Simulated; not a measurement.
All-electron atom: At+ in [Hg] 6p4. All-electron calculation, scalar-relativistic Kohn-Sham, PBE, spin-polarised, spherical densities, point nucleus; open shells are filled with parallel spins first (spin-orbit coupling, left out, can overturn this in heavy ions). Program: a radial shooting solver on a logarithmic mesh with Libxc functionals.

Unscreened Slater integrals over Kohn-Sham orbitals (eV). They are taken over the spin-up orbitals.

| integral | value |
|---|---|
| F0(6p,6p) | 9.9571 |
| F2(6p,6p) | 5.4169 |
| F0(6p,6s) | 11.030 |
| G1(6p,6s) | 6.7832 |
| F0(6p,5d) | 12.281 |
| F2(6p,5d) | 3.8404 |
| G1(6p,5d) | 1.3379 |
| G3(6p,5d) | 1.1775 |
| F0(6s,6s) | 12.718 |
| F0(6s,5d) | 15.072 |
| G2(6s,5d) | 2.9141 |
| F0(5d,5d) | 21.839 |
| F2(5d,5d) | 11.495 |
| F4(5d,5d) | 7.7325 |

Derived for the open shells (J is the average intra-shell exchange parameter used in DFT+U). 6p: J = F2/5 = 1.083 eV.

The calculation behind this took 0.28 s of wall time on one thread (processor not recorded).
